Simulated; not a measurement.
Species: neutral hydrogen. Configuration: 2s1 (not the ground configuration).

All-electron calculation, Dirac Kohn-Sham, PBE, spin-unpolarised, spherical densities, finite nucleus; Gaussian nuclear charge, rms radius 0.8783 fm. Program: a radial shooting solver on a logarithmic mesh with Libxc functionals.

Energy parts (Ry):
total: -0.25383
kinetic: 0.24351
electron-nucleus: -0.49398
Hartree: 0.15345
exchange-correlation: -0.15681

Orbitals (lengths in bohr, moments of r in powers of bohr; <r^-3> diverges for s and p1/2; r(max) is where P^2 peaks; r(90%) holds 90 % of the orbital's charge):
1s1/2: occ. 0; eigenvalue (Ry) -0.91500; r(max) 0.8980; <1/r> 1.104; r(90%) 2.45
2s1/2: occ. 1; eigenvalue (Ry) -0.14574; r(max) 5.182; <1/r> 0.2470; r(90%) 8.85
2p1/2: occ. 0; eigenvalue (Ry) -0.12151; r(max) 4.628; <1/r> 0.2238; r(90%) 8.58
2p3/2: occ. 0; eigenvalue (Ry) -0.12151; <r^-3> 0.02978; r(max) 4.628; <1/r> 0.2238; r(90%) 8.58

The highest occupied level is 2s1/2 at -1.983 eV. The configuration is held as typed, so some empty levels lie below it. Summed over all electrons, <r^2> = 40.00 bohr^2, which gives a Langevin (diamagnetic) susceptibility term of -31.7 x 10^-6 cm^3/mol.

Timing: the run behind this took 0.04 s of wall time on one thread (processor not recorded).
